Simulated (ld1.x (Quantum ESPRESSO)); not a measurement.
**Building the TM potential for Ge (Wu–Cohen, scalar-relativistic).**

ld1.x (Quantum ESPRESSO) 7.5 was run on this input:

```
&input
   title='Ge', zed=32., rel=1, dft='WC', iswitch=3,
   config='[Ar] 3d10 4s2 4p2',
   nld=3, rlderiv=2.60, eminld=-4.0, emaxld=5.0, deld=0.02
 /
 &inputp
   pseudotype=2, tm=.true., lloc=0,
   nlcc=.true., new_core_ps=.true., rcore=0.60,
   file_pseudopw='Ge.UPF', file_wfcaegen='ae.wfc', file_wfcncgen='nc.wfc', file_beta='beta', file_chi='chi'
 /
3
4P  2  1   2.00   0.00  2.40  2.40  0.0
3D  3  2  10.00   0.00  0.75  0.75  0.0
4S  1  0   2.00   0.00  1.45  1.45  0.0
 &test
   configts(1)='3d10 4s2 4p2'
 /
```

Command:

```bash
ld1.x < Ge.in > Ge.out
```

Resulting log (shortened: banner, matrices, multipoles, cross overlaps and the repeated all-electron block are left out):

```
[... start of the log left out ...]

     s(1S/1S) =  1.000000  <r> =   0.0470  <r2> =    0.0030  r(max) =   0.0309
     s(2S/2S) =  1.000000  <r> =   0.2101  <r2> =    0.0521  r(max) =   0.1754
     s(2P/2P) =  1.000000  <r> =   0.1837  <r2> =    0.0414  r(max) =   0.1418
     s(3S/3S) =  1.000000  <r> =   0.6245  <r2> =    0.4500  r(max) =   0.5402
     s(3P/3P) =  1.000000  <r> =   0.6472  <r2> =    0.4933  r(max) =   0.5402
     s(3D/3D) =  1.000000  <r> =   0.7369  <r2> =    0.6979  r(max) =   0.5012
     s(4S/4S) =  1.000000  <r> =   2.1120  <r2> =    5.1604  r(max) =   1.7277
     s(4P/4P) =  1.000000  <r> =   2.8720  <r2> =    9.8582  r(max) =   2.2184

     ------------------------ End of All-electron run ------------------------

     --------------------- Generating NC pseudopotential ---------------------

      Generating local pot.: lloc=0, matching radius rcloc =   1.4500

      Computing core charge for nlcc:

       r > 0.60 : true rho core
      Core charge pseudized with two Bessel functions
      Integrated core pseudo-charge :   9.71

      Wfc   4P  rcut= 2.421  Using Troullier-Martins method

      Wfc   3D  rcut= 0.748  Using Troullier-Martins method

     ------------------- End of pseudopotential generation -------------------

     Computing logarithmic derivative in   2.59357

 %%%%%%%%%%%%%%%%%%%%%%%%%%%%%%%%%%%%%%%%%%%%%%%%%%%%%%%%%%%%%%%%%%%%%%%%%%%%%%
     Error in routine run_pseudo (1):
     Errors in PS-KS equation
 %%%%%%%%%%%%%%%%%%%%%%%%%%%%%%%%%%%%%%%%%%%%%%%%%%%%%%%%%%%%%%%%%%%%%%%%%%%%%%

     stopping ...
```

The run stopped because the pseudo-atom solver did not find the valence states with the expected number of nodes, which is the usual sign of a ghost state.

The run took about 0.33 s on one core of a shared server CPU.
